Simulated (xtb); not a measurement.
xtb input:

```bash
xtb mol.xyz --gfn 2 --sp --chrg 1 --uhf 0
```
mol.xyz:
```
6

C      1.40089610    -0.12771822    -0.08619572
C      0.22142190    -0.01764924    -0.01156384
O     -1.12368377     0.14763239     0.10582275
H      2.46176120    -0.23306503    -0.15847468
H     -1.61110123    -0.55826995     0.59022957
H     -1.59509782     0.48248062    -0.69177949
```

Predict the final energy.

-9.28738 Eh (GFN2-xTB).

It need not be the lowest isomer of its formula.
